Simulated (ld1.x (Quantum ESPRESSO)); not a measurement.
## Ac (Z = 89), TM: configuration errors across variants

```
Element                 : actinium (Ac)
Generator               : ld1.x (Quantum ESPRESSO) 7.5
Type                    : norm-conserving Troullier–Martins (Kleinman–Bylander form)
Functional              : PBE
Relativity              : scalar-relativistic
Frozen core             : [Xe] 4f14 5d10
Valence charge          : 11
Reference configuration : 5f0 6s2 6p6 6d1 7s1.5 7p0.5
Partial waves           : 6s (bound): rc 1.55 bohr; 6p (bound): rc 2.75 bohr; 6d (bound): rc 4.20 bohr; 5f (bound, empty): rc 1.90 bohr
Local potential         : all-electron potential smoothed inside 1.80 bohr (lloc = -2)
Core correction         : none
```

Occupied shells without a wave of their own: 7p, 7s. They enter only through the test configuration that unscreens the potential.

All-electron excitation energies from the reference (eV): (1) 5f0 6s2 6p6 6d1 7s2 7p0 -1.400; (2) 5f0 6s2 6p6 6d1 7s1 7p0 4.859; (3) 5f0 6s2 6p6 6d1 7s0 7p0 16.109; (4) 5f0 6s2 6p6 6d2 7s0 7p0 6.161; (5) 5f0 6s2 6p6 6d1 7s1 7p1 1.440; (6) 5f0 6s2 6p6 6d1 7s1.5 7p0 1.138.

For the base: The 7p, 7s levels have no wave, so the channel is fitted at the deeper level alone: the likely source of the large errors.

Tests that are not counted but printed errors over 1 eV. “base”: 5f1 6s2 6p6 6d0 7s2 7p0 (solver errors, printed error -1250 eV). “all radii scaled by about 0.81 (s 1.26, p 2.24, d 3.42, f 1.54 bohr); local potential all-electron potential smoothed inside 1.46 bohr (lloc = -2)”: 5f1 6s2 6p6 6d0 7s2 7p0 (solver errors, printed error -519 eV). “all radii scaled by about 0.89 (s 1.38, p 2.46, d 3.76, f 1.70 bohr); local potential all-electron potential smoothed inside 1.62 bohr (lloc = -2)”: 5f1 6s2 6p6 6d0 7s2 7p0 (pseudo-atom not self-consistent, printed error -452 eV). “all radii scaled by about 1.05 (s 1.62, p 2.88, d 4.42, f 2.00 bohr); local potential all-electron potential smoothed inside 1.90 bohr (lloc = -2)”: 5f1 6s2 6p6 6d0 7s2 7p0 (solver errors, printed error -444 eV). “all radii scaled by about 1.10 (s 1.70, p 3.02, d 4.60, f 2.08 bohr); local potential all-electron potential smoothed inside 1.98 bohr (lloc = -2)”: 5f1 6s2 6p6 6d0 7s2 7p0 (solver errors, printed error -444 eV).

4 further variants failed, have other tests or too few solved ones, and are left out.

A true bound ghost makes a file unfit for plane-wave use even where its test errors are small: the radial tests pick states by their node count and pass the ghost by. Where a test does run into it, the solver fails or the error is huge.

The file “all radii scaled by about 0.81 (s 1.26, p 2.24, d 3.42, f 1.54 bohr); local potential all-electron potential smoothed inside 1.46 bohr (lloc = -2)” misses its own reference levels by 0.4 eV. The file “all radii scaled by about 0.89 (s 1.38, p 2.46, d 3.76, f 1.70 bohr); local potential all-electron potential smoothed inside 1.62 bohr (lloc = -2)” misses its own reference levels by 2.6 eV.

Errors AE − PS in meV (a dash: test not solved or not reliable):

```tsv
change	(1)	(2)	(3)	(4)	(5)	(6)	bound ghosts
base	+24	-110	-325	-224	-23	-35	none
all radii scaled by about 0.81 (s 1.26, p 2.24, d 3.42, f 1.54 bohr); local potential all-electron potential smoothed inside 1.46 bohr (lloc = -2)	-212	+196	+831	+625	+229	-34	s
all radii scaled by about 0.89 (s 1.38, p 2.46, d 3.76, f 1.70 bohr); local potential all-electron potential smoothed inside 1.62 bohr (lloc = -2)	-1487	+1036	+3172	+3841	+1262	-219	not determined
all radii scaled by about 1.05 (s 1.62, p 2.88, d 4.42, f 2.00 bohr); local potential all-electron potential smoothed inside 1.90 bohr (lloc = -2)	-7.8	-74	-174	-115	+12	-38	none
all radii scaled by about 1.10 (s 1.70, p 3.02, d 4.60, f 2.08 bohr); local potential all-electron potential smoothed inside 1.98 bohr (lloc = -2)	-36	-42	-41	-18	+43	-40	none
all radii scaled by about 1.18 (s 1.82, p 3.24, d 4.96, f 2.24 bohr); local potential all-electron potential smoothed inside 2.12 bohr (lloc = -2)	-93	+28	+232	+185	+103	-41	none
```

Give the same row for: all radii scaled by about 1.24 (s 1.92, p 3.40, d 5.20, f 2.36 bohr); local potential all-electron potential smoothed inside 2.24 bohr (lloc = -2).

-153, –, +565, +423, –, –; bound ghosts: s. Not counted: 5f1 6s2 6p6 6d0 7s2 7p0 (solver errors, printed error -444 eV); 5f0 6s2 6p6 6d1 7s1 7p1 (solver errors, printed error -23.6 eV); 2 more.

Cost: 7 timed runs behind this took 7.6 to 9 s of wall time each (median 8.7 s), on one thread (processor not recorded).
